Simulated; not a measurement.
Input: A basis named .json is the Basis Set Exchange file of that set.

Input:
```yaml
crystal:
  periodic: [false, false, false]
  atoms:
    - {symbol: Na, position_ang: [-0.00000000, -0.00000000, -1.12369133]}
    - {symbol: F, position_ang: [0.00000000, 0.00000000, 1.37340051]}
basis:
  gaussian:
    orbitals: def2-TZVPP
    fitting: {mean_field: def2-universal-jkfit, correlation: def2-TZVPP-RIFIT.json}
total_charge: 1
magnetization: {spin_polarized: true, initial_magnetization: 1}
correlation: {method: mp2, electrons: outside_noble_gas}
```

**Question.** Predict the final energy.

**Answer.** -261.28447 Eh (RI-MP2/def2-TZVPP). The basis has 63 functions.
